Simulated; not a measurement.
Results of a calculation; reference values are marked as such.
Species: the nitrogen ion N3+. Configuration: [He] 2s1 3s1 (not the ground configuration).

Code: a radial shooting solver on a logarithmic mesh with Libxc functionals. Model: scalar-relativistic Kohn-Sham, PBE, spin-polarised, spherical densities, finite nucleus; open shells are filled with parallel spins first; Fermi nuclear charge, rms radius 2.5582 fm.

Energy parts (hartree):
total: -49.49082
kinetic: 49.48715
electron-nucleus: -106.71814
Hartree: 12.64601
exchange-correlation: -4.90584

Orbitals (lengths in bohr, moments of r in powers of bohr):
| orbital | occ. | eigenvalue (hartree) | <r^2> |
|---|---|---|---|
| 1s up | 1 | -17.18036 | 0.07048 |
| 1s down | 1 | -17.12115 | 0.07037 |
| 2s up | 1 | -2.88818 | 1.310 |
| 3s up | 1 | -1.01585 | 8.184 |

The highest occupied level is 3s up at -27.643 eV. The spin density at the nucleus is 10.603 e/bohr^3 (1s 0.140, 2s 8.631, 3s 1.832).

Time and hardware: the calculation behind this needed 0.08 s of wall time on one thread (processor not recorded).
